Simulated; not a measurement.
Bond length: PBE against PBE0 for 8 species with Cl–Si bonds (Å; each level at its own relaxed geometries; where no basis is named, def2-TZVP; DFT functionals carry a dispersion term only where D3 is named).

| species | quantity | PBE | PBE0 | PBE − PBE0 |
|---|---|---|---|---|
| ClH5OSi2, [SiH3]O[SiH2]Cl (C1), singlet | mean Cl–Si bond | 2.069 | 2.053 | +0.016 |
| CH4Cl2Si2, [SiH2]=C[SiH](Cl)Cl (Cs), singlet | mean Cl–Si bond | 2.071 | 2.055 | +0.016 |
| CH6Cl2Si2 (SMILES ClC[SiH2][SiH2]Cl), singlet | mean Cl–Si bond | 2.084 | 2.068 | +0.016 |
| ClH5O2Si2 (SMILES O[SiH2]O[SiH2]Cl), singlet | mean Cl–Si bond | 2.080 | 2.063 | +0.017 |
| Cl2H6Si3, [SiH3][SiH2][SiH](Cl)Cl (C1), singlet | mean Cl–Si bond | 2.071 | 2.055 | +0.017 |
| Cl2H4OSi2 (SMILES [SiH3]O[SiH](Cl)Cl), singlet | mean Cl–Si bond | 2.057 | 2.040 | +0.017 |
| ClH3Si3, Cl[SiH]1[SiH]=[SiH]1 (Cs), singlet | mean Cl–Si bond | 2.089 | 2.072 | +0.017 |
| Cl3H3Si3, Cl[Si@@H]1[SiH2][Si]1(Cl)Cl (C1), singlet | mean Cl–Si bond | 2.067 | 2.048 | +0.019 |

Over these rows PBE lies above PBE0 in 8 and below it in 0. Mean signed difference +0.017 Å (median +0.017), mean absolute 0.017 Å. Range: +0.016 (ClH5OSi2, [SiH3]O[SiH2]Cl (C1), singlet) to +0.019 (Cl3H3Si3, Cl[Si@@H]1[SiH2][Si]1(Cl)Cl (C1), singlet); nearest: ClH5OSi2, [SiH3]O[SiH2]Cl (C1), singlet; CH4Cl2Si2, [SiH2]=C[SiH](Cl)Cl (Cs), singlet; CH6Cl2Si2 (SMILES ClC[SiH2][SiH2]Cl), singlet.

PBE0 is itself an approximate functional, so these are differences between two approximations. How the rows were picked: each rests on the lowest structure that PBE0 found for a species, here main-group singlets alone whose bonds of this kind lie within 0.06 Å of each other, and only if it has the bonds drawn (isomer and cluster sets apart). 35 such values of this class stand on points that pass the checks (modes over 15 cm⁻¹, clear bonding, no singlet with degenerate open orbitals and, where defined, T1 under 0.022 for singlets or 0.03 for open shells and <S²> within 0.1 of the pure value); species with a large T1 in CCSD(T) are not taken. For 34 of them PBE reaches like points (same bonds, angles within 12°, torsions within 30°, angle sums at three-coordinate atoms within 8°) that pass too; the other 1 are left out, so the spread may be understated. These 8, one a species, are a random draw from those not tabulated elsewhere. Differences are taken before rounding.
